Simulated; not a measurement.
Results of a calculation; reference values are marked as such.
Species: Fl. Configuration: [Rn] 5f14 6d10 7s2 7p2 (a chosen configuration; the ground configuration is not known). Level of theory: Dirac Kohn-Sham, LDA (Slater exchange, Perdew-Wang correlation), spin-unpolarised, spherical densities, finite nucleus; open shells are shared between the two j in proportion to 2j + 1; Fermi nuclear charge, rms radius 6.1 fm (estimated from 0.836 A^(1/3) + 0.57 fm) (a radial shooting solver on a logarithmic mesh with Libxc functionals).

Normalised radial functions P(r) = r R(r) (large component), r in bohr:

r           5f7/2    6d3/2    7p1/2
0.001918   0.0000   0.0004   0.0263
0.002663   0.0000   0.0009   0.0335
0.003697   0.0000   0.0018   0.0426
0.005132   0.0000   0.0036   0.0538
0.007124   0.0002   0.0074   0.0666
0.00989    0.0005   0.0151   0.0790
0.01373    0.0018   0.0304   0.0861
0.01906    0.0055   0.0588   0.0789
0.02646    0.0164   0.1062   0.0464
0.03673    0.0458   0.1727  -0.0162
0.05099    0.1160   0.2364  -0.0888
0.07078    0.2594   0.2378  -0.1135
0.09825    0.4900   0.0995  -0.0301
0.1364     0.7299  -0.1665   0.1174
0.1893     0.7473  -0.3356   0.1366
0.2628     0.2836  -0.1190  -0.0703
0.3649    -0.5794   0.3505  -0.2178
0.5025    -1.2552   0.4476  -0.0005
0.6975    -1.2810  -0.1033   0.3099
0.9683    -0.7999  -0.7647   0.1929
1.344     -0.3181  -0.9385  -0.2847
1.866     -0.0780  -0.6640  -0.6459
2.59      -0.0108  -0.3115  -0.6575
3.596     -0.0007  -0.0969  -0.4380
4.992     0.0000  -0.0184  -0.1995
6.929     0.0000  -0.0018  -0.0580
9.619     0.0000  -0.0001  -0.0093
13.35     0.0000  0.0000  -0.0007

5f7/2: eigenvalue -93.626 eV, 1 radial node at r = 0.295 bohr, <r> = 0.683 bohr, 90 % of the charge inside 1.02 bohr. 6d3/2: eigenvalue -19.702 eV, 3 radial nodes at r = 0.112, 0.286, 0.666 bohr, <r> = 1.49 bohr, 90 % of the charge inside 2.21 bohr. 7p1/2: eigenvalue -6.871 eV, 5 radial nodes at r = 0.0341, 0.105, 0.240, 0.503, 1.12 bohr, <r> = 2.70 bohr, 90 % of the charge inside 4.05 bohr.

Cost: the run behind this took 0.21 s of wall time on one thread (processor not recorded).
